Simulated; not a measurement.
Calculated with an electronic-structure code (gas phase, PBE0-D4/def2-TZVP geometries, no zero-point term in ΔE). CCSD(T)/CBS is the MP2 limit (def2-TZVPP, def2-QZVPP) plus CCSD(T) − MP2 in def2-TZVPP, frozen cores. This one scheme is used for every species. Elements past krypton have def2 core potentials. For W outer-core shells are correlated without core-valence functions, which leaves a few kJ/mol of doubt a bond. One conformer a species, not always the lowest.

Reaction (ligand exchange at a W–O bond): `C[O][W](=[NH])(=[NH])[F]` + NH₃ → `[NH]=[W](=[NH])([NH2])[F]` + CH₃OH

```json
{"species": "`C[O][W](=[NH])(=[NH])[F]`", "SCS-MP2/def2-TZVPP energy (Eh)": "-392.14332"}
{"species": "NH₃", "SCS-MP2/def2-TZVPP energy (Eh)": "-56.45777"}
{"species": "`[NH]=[W](=[NH])([NH2])[F]`", "SCS-MP2/def2-TZVPP energy (Eh)": "-333.06674"}
{"species": "CH₃OH", "SCS-MP2/def2-TZVPP energy (Eh)": "-115.52242"}
```

Q: Work out ΔE.

A: ΔE = (-333.06674) + (-115.52242) − (-392.14332) − (-56.45777) = 0.01193 Eh = +31.3 kJ/mol. CCSD(T)/CBS gives +28.1 kJ/mol.

Q: What do rigid-rotor, harmonic-oscillator terms from PBE0-D4/def2-TZVP frequencies (298.15 K, 1 bar) make of the CCSD(T)/CBS value? (Best estimate.)

A: the program gave: ΔZPE = +2.5 kJ/mol, ΔH = +27.6 kJ/mol, ΔS = 3 J/(mol·K), ΔG = +26.8 kJ/mol.

Largest T1 diagnostic among the species: 0.020.

At CCSD(T), def2-SVP lies +5.1 kJ/mol from the extrapolated value and def2-TZVPP +2.1 kJ/mol. From BLYP to BHLYP (50 % exact exchange), in def2-TZVPP and without D4, ΔE moves by −3.8 kJ/mol.

Wall-clock times of runs on species here (4 to 11 atoms): PBE0-D4/def2-TZVPP single point (4 runs), 0.46 to 4.6 s each on 2 to 4 threads; PBE0-D4/def2-TZVP relaxation (4 runs), 2.4 s to 2.4 min each on 2 to 4 threads; CCSD(T)/def2-QZVPP single point (2 runs), 10 to 87 s each on 2 threads; CCSD(T)/def2-TZVPP single point (4 runs), 1.6 s to 14 min each on 2 to 4 threads. They ran on various AMD EPYC and Arm Neoverse processors (where recorded). Some hosts were shared, and the program was a development build.
